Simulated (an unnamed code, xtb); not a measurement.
## Relative energy of two isomers of C5H6BBr

Structure X: `C=C(BBr)C#CC`, a singlet. Structure Y: `C=C1C=C(BBr)C1`, a singlet. Both are isolated molecules in the gas phase, relaxed with B3LYP/def2-SVP; each stands in its lowest conformer found.

X (Å):

| atom | x (Å) | y (Å) | z (Å) |
| --- | --- | --- | --- |
| C | 0.3709 | 2.2181 | 0.3917 |
| C | 0.4135 | 0.9459 | -0.0890 |
| C | -0.7320 | 0.0875 | -0.0354 |
| C | -1.6826 | -0.6701 | -0.0076 |
| C | -2.8220 | -1.5787 | 0.0255 |
| B | 1.7676 | 0.4824 | -0.6951 |
| Br | 2.0312 | -1.2693 | -1.4239 |
| H | 1.2541 | 2.8605 | 0.3433 |
| H | -0.5344 | 2.6416 | 0.8385 |
| H | 2.7122 | 1.2248 | -0.7264 |
| H | -3.1592 | -1.7585 | 1.0602 |
| H | -2.5684 | -2.5548 | -0.4197 |
| H | -3.6781 | -1.1662 | -0.5343 |

Y (Å):

```xyz
13

C     3.2951    1.2261   -1.0742
C     2.1404    0.6883   -0.6598
C     1.2114   -0.3180   -1.1735
C     0.3498   -0.2092   -0.1097
C     1.2237    0.8654    0.5630
B    -0.9586   -0.9286    0.2004
Br   -1.9379   -0.5324    1.8119
H     3.8108    1.9892   -0.4847
H     3.7581    0.9160   -2.0155
H     1.2028   -0.9353   -2.0768
H    -1.4318   -1.7592   -0.5289
H     0.7600    1.8608    0.6639
H     1.6683    0.5796    1.5308
```

Problem. Estimate which is lower in electronic energy at CCSD(T)/def2-SVP + ΔMP2/def2-TZVPP, and by roughly how much.

Solution. The CCSD(T)/def2-SVP + ΔMP2/def2-TZVPP calculation puts structure Y lower, by 2.8 kcal/mol.

Level by level:

| level | geometry | E(Y) − E(X) (kcal/mol) | departure from the last row (kcal/mol) | job, with rough time for the two |
| --- | --- | --- | --- | --- |
| GFN2-xTB | GFN2-xTB | −8.6 | −5.8 | optimisation |
| HF/STO-3G | GFN2-xTB | −7.6 | −4.8 | single point, 0.4 s |
| r2SCAN-D4/def2-SVP | GFN2-xTB | −7.9 | −5.1 | single point, 4.1 s |
| B3LYP/def2-SVP | B3LYP/def2-SVP | −4.1 | −1.3 | optimisation, 44 s |
| HF/def2-SVP | B3LYP/def2-SVP | +0.1 | +2.9 | part of the CCSD(T) run |
| MP2/def2-SVP | B3LYP/def2-SVP | −1.8 | +1.0 | part of the CCSD(T) run |
| CCSD(T)/def2-SVP | B3LYP/def2-SVP | −2.9 | −0.1 | single point |
| CCSD(T)/def2-SVP + ΔMP2/def2-TZVPP | B3LYP/def2-SVP | −2.8 |  | single point, 94 s |

As drawn, Y has 1 C=C, 1 C–C in place of 1 C≡C. Structure X has no ring, Y a 4-membered ring.

HF/def2-SVP finds them nearly level. The largest departure from CCSD(T)/def2-SVP + ΔMP2/def2-TZVPP is that of GFN2-xTB, 5.8 kcal/mol. The last row adds to CCSD(T) the change of the MP2 difference between the two basis sets, here +0.1 kcal/mol.

With thermal terms from frequencies at re-optimised GFN2-xTB minima (ideal gas, soft modes damped towards free rotors, one conformer each, 298.15 K, 1 atm): on the last row, ΔE + ΔZPE = −1.5, ΔH = −2.5, ΔG = −0.1 kcal/mol. In free energy the two are nearly level.

The correlated steps freeze 15 core orbitals; the filled d shell of Br is correlated, in a basis made for valence electrons. Run with the unnamed code, xtb 6.7.1; the last row on 4 threads of Arm Neoverse V2 on a shared host.
